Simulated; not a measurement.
Ionisation ladder of carbon, from C to C5+. Each ion is in the ground configuration listed by NIST, and IE = E(next ion) - E(this ion), with E = 0 for the bare nucleus. All-electron calculation, scalar-relativistic Kohn-Sham, PBE, spin-polarised, spherical densities, finite nucleus; open shells are filled with parallel spins first; Fermi nuclear charge, rms radius 2.4702 fm. Program: a radial shooting solver on a logarithmic mesh with Libxc functionals.

| species | configuration | IE, Delta-SCF (eV) | <r> HOMO (bohr) | IE, NIST (eV) | kind | error (eV) |
|---|---|---|---|---|---|---|
| C | [He] 2s2 2p2 | 11.672 | 1.75 | 11.260 | exp. | +0.411 |
| C+ | [He] 2s2 2p1 | 24.583 | 1.49 | 24.383 | exp. | +0.200 |
| C2+ | [He] 2s2 | 47.127 | 1.36 | 47.888 | exp. | -0.761 |
| C3+ | [He] 2s1 | 64.952 | 1.27 | 64.494 | exp. | +0.458 |
| C4+ | [He] | 391.38 | 0.268 | 392.09 | theory | -0.7 |
| C5+ | 1s1 | 489.16 | 0.251 | 489.99 | theory | -0.8 |

Reference values: NIST Atomic Spectra Database (exp. = measured, semi-emp. = semi-empirical, theory = theoretical value adopted there). The ionisation energy per charge of the ion left behind rises most, in proportion, at C4+ ([He]), from 16.238 to 78.275 eV. Against the entries that are not theoretical the mean signed error is +0.9 % and the largest +3.7 %. Open shells are spherical and high-spin; term and fine-structure splittings are not resolved.

Cost: 6 timed runs behind this took 0.03 to 0.07 s of wall time each (median 0.06 s), on one thread (processor not recorded).
